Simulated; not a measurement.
Coherent X-ray form factor from a spherical all-electron density. Calculated with a radial shooting solver on a logarithmic mesh with Libxc functionals: Dirac Kohn-Sham, PBE, spin-unpolarised, spherical densities, point nucleus.

sin(theta)/lambda (1/angstrom),f0 (electrons)
0.05,49.948
0.1,49.792
0.15,49.534
0.2,49.175
0.25,48.721
0.3,48.173
0.4,46.823
0.5,45.171
0.6,43.273
0.8,38.990
1,34.462
1.25,29.089
1.5,24.527
2,18.358

The species is in the configuration that NIST lists as its ground one. Which atom or ion scatters so?

Answer. The plutonium ion Pu44+, [Kr] 4d10 4f4. Extrapolating in s^2 from the first two rows gives f0(0) = 50.0, near the electron count 50; among species with that count, the fall with angle is slower the higher Z, and the table is that of Z = 94.

Run time: the calculation behind this took 0.18 s of wall time on one thread (processor not recorded).
